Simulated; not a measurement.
Computed with an electronic-structure code on PBE0-D4/def2-TZVP structures; ΔE is electronic, products minus reactants. CCSD(T)/CBS adds triple-zeta CCSD(T) − MP2 to the extrapolated MP2 energy (def2 sets, frozen cores). This one scheme is used for every species. DFT in def2-TZVPP. Each species was taken in one conformer, which may not be the lowest. Close contacts that the SMILES don't draw, and that count in the energies: Cl···Al 2.46 Å in `C[SiH2][AlH][CH2]Cl`.

`C[SiH2][AlH][CH2]O` + `CCl` → `C[SiH2][AlH][CH2]Cl` + CH₃OH  (formal exchange of groups at the Al–C bond)

`C[SiH2][AlH][CH2]O`:

Z-matrix (Å, degrees):
```
C
Si 1 1.882
H 1 1.092 2 110.7
H 1 1.092 2 111.1 3 120.3
H 1 1.091 2 109.9 3 -118.8
Al 2 2.456 1 113.4 3 66.2
H 2 1.495 1 109.9 3 -59.0
H 2 1.498 1 109.2 3 -174.1
C 6 1.978 2 119.7 1 27.8
H 6 1.596 2 124.1 1 -153.9
O 9 1.426 6 109.8 2 -0.0
H 9 1.103 6 109.5 2 -122.7
H 9 1.103 6 109.1 2 122.4
H 11 0.960 9 109.0 6 179.4
```

`CCl`:

Cartesian coordinates in Å:
```
C -0.058 -0.078 0.109
Cl 0.644 0.874 -1.212
H -0.527 -0.965 -0.312
H -0.797 0.531 0.622
H 0.738 -0.362 0.794
```

`C[SiH2][AlH][CH2]Cl`:

Cartesian coordinates in Å:
```
C -0.528 0.169 1.929
Si -1.465 0.425 0.313
Al -0.041 0.021 -1.636
C 1.674 -0.885 -1.294
Cl 2.193 0.876 -1.060
H -0.171 -0.860 2.011
H 0.339 0.832 1.981
H -1.168 0.375 2.790
H -2.025 1.810 0.284
H -2.649 -0.490 0.290
H -0.345 0.384 -3.151
H 2.291 -1.271 -2.102
H 1.894 -1.386 -0.355
```

CH₃OH:

Cartesian coordinates in Å:
```
C 0.112 0.186 0.282
O -0.286 -0.035 -1.051
H 0.349 1.247 0.373
H 1.007 -0.387 0.552
H -0.684 -0.047 1.000
H -0.498 -0.964 -1.156
```

```
        level  ΔE (kcal/mol)
          PBE           -6.9
HF/def2-TZVPP           -5.1
```

(1) What does CCSD(T)/CBS give? (Best estimate.)

Largest T1 diagnostic among the species: 0.011.

Answers

(1) The calculation gave: -7.5 kcal/mol. The listed levels differ from it by 0.6, 2.4 kcal/mol.

The D4 term adds −1.0 kcal/mol with B3LYP and −0.5 kcal/mol with PBE0; it sums over pairs of atoms, weighted by their polarisabilities, and B3LYP, whose exchange is more repulsive, gets the larger term. In def2-TZVPP, CCSD(T) changes the Hartree–Fock value by −2.4 kcal/mol (the triples alone add −0.7 kcal/mol) and MP2 changes it by −2.9 kcal/mol.

B3LYP here is the variant with VWN-RPA as its local correlation; programs differ in this.

CCSD(T)/CBS has its own doubt, a few kJ/mol and more with outer-core shells, so smaller differences from it don't rank the levels.

Wall times of runs on species here (5 to 14 atoms): PBE0-D4/def2-TZVPP single point (4 runs), 1.2 to 5.5 s each; PBE0-D4/def2-TZVP vibrational analysis (3 runs), 16 s to 3.6 min each; PBE0-D4/def2-TZVP relaxation (4 runs), 6 s to 2.4 min each; CCSD(T)/def2-TZVPP single point (4 runs), 3 s to 15 min each. They ran on 2 to 4 threads of Arm Neoverse V1 or Arm Neoverse V2 (where recorded). Some hosts were shared, and the program was a development build.
